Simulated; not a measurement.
Ac LVII, configuration [Ar] 3d10 4s2 4p3.

All-electron calculation, non-relativistic Kohn-Sham, TPSS, spin-polarised, spherical densities, point nucleus; open shells are filled with parallel spins first (spin-orbit coupling, left out, can overturn this in heavy ions); meta-GGA in the generalised Kohn-Sham scheme; relativity is left out, which matters for an element this heavy. Program: a radial shooting solver on a logarithmic mesh with Libxc functionals.

Energy parts (Ry):
part                       energy
total                 -42505.4106
kinetic                42501.7362
electron-nucleus      -91936.3994
Hartree                 7503.8824
exchange-correlation    -574.6298

Orbitals (lengths in bohr, moments of r in powers of bohr; <r^-3> diverges for s and p1/2; r(max) is where P^2 peaks):
orbital	occ.	eigenvalue (Ry)	r(max)	<r^2>	<r^-3>
1s up	1	-7126.589	0.01128	0.0003856	-
1s down	1	-7126.307	0.01128	0.0003856	-
2s up	1	-1415.607	0.06103	0.005915	-
2s down	1	-1415.500	0.06103	0.005915	-
2p up	3	-1376.181	0.04726	0.004347	25430
2p down	3	-1375.958	0.04727	0.004348	25430
3s up	1	-512.0162	0.1636	0.03442	-
3s down	1	-511.8159	0.1636	0.03438	-
3p up	3	-493.6518	0.1532	0.03134	5981
3p down	3	-493.3851	0.1533	0.03131	5978
3d up	5	-460.2588	0.1195	0.02361	1082
3d down	5	-459.9899	0.1195	0.02360	1083
4s up	1	-257.6067	0.3339	0.1256	-
4s down	1	-255.9885	0.3340	0.1258	-
4p up	3	-249.2619	0.3280	0.1225	2077
4p down	0	-247.6886	0.3280	0.1227	2080

The highest occupied level is 4p up at -3391.4 eV. Virial ratio -V/T = 2.00009. Summed over all electrons, <r^2> = 1.150 bohr^2, which gives a Langevin (diamagnetic) susceptibility term of -0.911 x 10^-6 cm^3/mol. The density falls to 0.001 e/bohr^3 at r = 0.83 bohr.

The run behind this took 0.13 s on one thread (processor not recorded).
